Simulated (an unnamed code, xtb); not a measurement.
**C3H9LiSi: 4 structures ranked**

4 gas-phase structures of C3H9LiSi, found in a search over its isomers (lower ones may exist). Each was relaxed with GFN2-xTB; where two conformers were screened, the lower at r2SCAN-D4/def2-SVP is listed:

A. a singlet given by its coordinates
B. `[Li][SiH2]CCC`, a singlet
C. `[Li][Si@H](C)CC`, a singlet
D. a singlet given by its coordinates

D (Å):

```csv
atom,x (Å),y (Å),z (Å)
C,0.7754,-1.4531,-0.6805
C,-0.3198,-0.4350,-0.9607
C,-1.6932,-0.8384,-0.4355
Li,-1.1399,-2.5472,1.3815
Si,1.1438,-1.7373,1.1904
H,1.5823,-0.3721,1.6049
H,2.4645,-2.4109,1.1238
H,0.4991,-2.4067,-1.1504
H,1.6784,-1.1164,-1.1932
H,-0.4037,-0.2736,-2.0434
H,-0.0362,0.5213,-0.5121
H,-1.9132,-1.8740,-0.7154
H,-2.4671,-0.2043,-0.8634
H,-1.7332,-0.7327,0.6541
```

Close contacts (Å): C1–C2 1.52, C1–Si5 1.93, C2–C3 1.52, C3–Li4 2.55, Li4–Si5 2.43, C1–H8 1.10, C1–H9 1.09, C2–H10 1.10, C2–H11 1.09, C3–H12 1.10, C3–H13 1.09, C3–H14 1.10, Li4–H14 2.04, Si5–H6 1.49, Si5–H7 1.48.

A (Å):

```yaml
atoms:
  - { symbol: C, position_ang: [-0.0236, -0.6808, -0.3286] }
  - { symbol: C, position_ang: [0.2356, 0.7782, -0.6713] }
  - { symbol: C, position_ang: [-0.4176, -1.4350, -1.5871] }
  - { symbol: Li, position_ang: [-1.1080, -3.2637, 0.5643] }
  - { symbol: Si, position_ang: [-1.3755, -0.8951, 1.0359] }
  - { symbol: H, position_ang: [-2.4520, -0.0010, 0.5234] }
  - { symbol: H, position_ang: [-0.8493, -0.0268, 2.1220] }
  - { symbol: H, position_ang: [0.9203, -1.1140, 0.0414] }
  - { symbol: H, position_ang: [0.5555, 1.3246, 0.2129] }
  - { symbol: H, position_ang: [1.0093, 0.8842, -1.4362] }
  - { symbol: H, position_ang: [-0.6762, 1.2420, -1.0452] }
  - { symbol: H, position_ang: [0.3377, -1.3465, -2.3704] }
  - { symbol: H, position_ang: [-0.5604, -2.5083, -1.3765] }
  - { symbol: H, position_ang: [-1.3565, -1.0427, -1.9790] }
```

Close contacts (Å): C1–C2 1.52, C1–C3 1.52, C1–Si5 1.93, Li4–Si5 2.43, C1–H8 1.10, C2–H9 1.09, C2–H10 1.09, C2–H11 1.09, C3–H12 1.09, C3–H13 1.10, C3–H14 1.09, Li4–H13 2.15, Si5–H6 1.49, Si5–H7 1.49.

Q: Which do you expect lowest at r2SCAN-D4/def2-SVP, and how would the others follow?

A: Calculated order at r2SCAN-D4/def2-SVP: C (0.0), D (8.7), A (17.8), B (20.5) kJ/mol. Less than 1 kcal/mol parts A and B, so the order within that pair means little.

Energies above the lowest of each column, in kJ/mol; the last columns are at B3LYP-D3(BJ)/def2-SVP geometries (a dash: not run or not comparable):

```json
{"structure": "C", "GFN2-xTB": "30.1", "HF/STO-3G": "0.0", "r2SCAN-D4/def2-SVP": "0.0", "B3LYP-D3(BJ)/def2-SVP": "0.0", "CCSD(T)/def2-SVP + ΔMP2/def2-TZVPP": "0.0"}
{"structure": "D", "GFN2-xTB": "0.0", "HF/STO-3G": "19.1", "r2SCAN-D4/def2-SVP": "8.7", "B3LYP-D3(BJ)/def2-SVP": "relaxes to B", "CCSD(T)/def2-SVP + ΔMP2/def2-TZVPP": "–"}
{"structure": "A", "GFN2-xTB": "2.1", "HF/STO-3G": "33.3", "r2SCAN-D4/def2-SVP": "17.8", "B3LYP-D3(BJ)/def2-SVP": "20.0", "CCSD(T)/def2-SVP + ΔMP2/def2-TZVPP": "25.6"}
{"structure": "B", "GFN2-xTB": "9.1", "HF/STO-3G": "42.9", "r2SCAN-D4/def2-SVP": "20.5", "B3LYP-D3(BJ)/def2-SVP": "17.2", "CCSD(T)/def2-SVP + ΔMP2/def2-TZVPP": "23.3"}
```

CCSD(T)/def2-SVP + ΔMP2/def2-TZVPP puts C lowest of those it was run on; GFN2-xTB picks D. CCSD(T)/def2-SVP + ΔMP2/def2-TZVPP orders those it was run on as C (0.0), B (23.3), A (25.6) kJ/mol. Less than 1 kcal/mol parts B and A, so the order within that pair means little. Flexible structures stand in one conformer each, not always the lowest. Frequencies (B3LYP-D3(BJ)/def2-SVP) were run for A, B, C alone. ΔMP2 is the change of the MP2 energy from the smaller to the larger basis.

Over these structures GFN2-xTB departs from r2SCAN-D4/def2-SVP by 15.8 kJ/mol on average once a common shift is removed. The r2SCAN-D4/def2-SVP energy: about 5 s on a shared host (unnamed code).

Hardware for the timed runs behind this: 2 threads of Intel Xeon at 2.5 GHz (Skylake/Cascade Lake). The machines were shared, and the unnamed code was a development build.
